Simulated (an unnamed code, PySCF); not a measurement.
C5H9Cl, SMILES ClCC1(C)CC1. Atoms are numbered in the order given.

```xyz
15

C      1.4714     0.2790    -1.0231
C      0.4207    -0.5162    -0.2894
C      0.0079     0.0453     1.0412
Cl    -0.8402     1.6218     0.8756
C     -0.6348    -1.2292    -1.0836
C      0.4372    -2.0197    -0.3930
H      1.7151    -0.1845    -1.9902
H      1.1128     1.3021    -1.2133
H      2.4012     0.3461    -0.4350
H     -0.6852    -0.6281     1.5632
H      0.8781     0.2257     1.6890
H     -1.6487    -1.2607    -0.6752
H     -0.5945    -1.1401    -2.1723
H      0.1616    -2.6070     0.4877
H      1.2256    -2.4723    -1.0008
```
Charge 0, spin multiplicity 1.

Geometry optimised at PBE0-D3(BJ)/def2-SVP. One conformer was computed; it need not be the lowest.

Two levels are set side by side: PBE-D3(BJ)/def2-SVP (unnamed code) and PBE0-D3(BJ)/def2-SVP (unnamed code). Each level has its own optimised geometry; the coordinates shown are those of the second. Frequencies come from the Hessian of PySCF at each geometry. Differences are taken from unrounded values.

```json
[
 {"quantity": "mean bond length (Å)", "PBE0-D3(BJ)": "1.279", "PBE-D3(BJ)": "1.289", "PBE-D3(BJ) minus PBE0-D3(BJ)": "0.010"},
 {"quantity": "bond C1–C2 (Å)", "PBE0-D3(BJ)": "1.508", "PBE-D3(BJ)": "1.516", "PBE-D3(BJ) minus PBE0-D3(BJ)": "0.008"},
 {"quantity": "bond C2–C3 (Å)", "PBE0-D3(BJ)": "1.502", "PBE-D3(BJ)": "1.509", "PBE-D3(BJ) minus PBE0-D3(BJ)": "0.007"},
 {"quantity": "bond C2–C5 (Å)", "PBE0-D3(BJ)": "1.501", "PBE-D3(BJ)": "1.513", "PBE-D3(BJ) minus PBE0-D3(BJ)": "0.012"},
 {"quantity": "bond C2–C6 (Å)", "PBE0-D3(BJ)": "1.507", "PBE-D3(BJ)": "1.520", "PBE-D3(BJ) minus PBE0-D3(BJ)": "0.013"},
 {"quantity": "bond C3–Cl4 (Å)", "PBE0-D3(BJ)": "1.798", "PBE-D3(BJ)": "1.819", "PBE-D3(BJ) minus PBE0-D3(BJ)": "0.021"},
 {"quantity": "bond C5–C6 (Å)", "PBE0-D3(BJ)": "1.500", "PBE-D3(BJ)": "1.511", "PBE-D3(BJ) minus PBE0-D3(BJ)": "0.011"},
 {"quantity": "bond C1–H7 (Å)", "PBE0-D3(BJ)": "1.100", "PBE-D3(BJ)": "1.108", "PBE-D3(BJ) minus PBE0-D3(BJ)": "0.008"},
 {"quantity": "bond C1–H8 (Å)", "PBE0-D3(BJ)": "1.101", "PBE-D3(BJ)": "1.109", "PBE-D3(BJ) minus PBE0-D3(BJ)": "0.008"},
 {"quantity": "bond C1–H9 (Å)", "PBE0-D3(BJ)": "1.102", "PBE-D3(BJ)": "1.110", "PBE-D3(BJ) minus PBE0-D3(BJ)": "0.008"},
 {"quantity": "bond C3–H10 (Å)", "PBE0-D3(BJ)": "1.098", "PBE-D3(BJ)": "1.107", "PBE-D3(BJ) minus PBE0-D3(BJ)": "0.008"},
 {"quantity": "bond C3–H11 (Å)", "PBE0-D3(BJ)": "1.100", "PBE-D3(BJ)": "1.108", "PBE-D3(BJ) minus PBE0-D3(BJ)": "0.009"},
 {"quantity": "bond C5–H12 (Å)", "PBE0-D3(BJ)": "1.094", "PBE-D3(BJ)": "1.101", "PBE-D3(BJ) minus PBE0-D3(BJ)": "0.008"},
 {"quantity": "bond C5–H13 (Å)", "PBE0-D3(BJ)": "1.093", "PBE-D3(BJ)": "1.101", "PBE-D3(BJ) minus PBE0-D3(BJ)": "0.008"},
 {"quantity": "bond C6–H14 (Å)", "PBE0-D3(BJ)": "1.094", "PBE-D3(BJ)": "1.102", "PBE-D3(BJ) minus PBE0-D3(BJ)": "0.008"},
 {"quantity": "bond C6–H15 (Å)", "PBE0-D3(BJ)": "1.093", "PBE-D3(BJ)": "1.101", "PBE-D3(BJ) minus PBE0-D3(BJ)": "0.008"},
 {"quantity": "highest harmonic wavenumber (cm⁻¹)", "PBE0-D3(BJ)": "3250", "PBE-D3(BJ)": "3158", "PBE-D3(BJ) minus PBE0-D3(BJ)": "-91"},
 {"quantity": "mean harmonic wavenumber (cm⁻¹)", "PBE0-D3(BJ)": "1455", "PBE-D3(BJ)": "1407", "PBE-D3(BJ) minus PBE0-D3(BJ)": "-49"},
 {"quantity": "zero-point energy (kcal/mol)", "PBE0-D3(BJ)": "81.14", "PBE-D3(BJ)": "78.43", "PBE-D3(BJ) minus PBE0-D3(BJ)": "-2.71"}
]
```

Exact exchange shortens and stiffens bonds; PBE has none. Differences between two approximate levels are no errors against the true value.
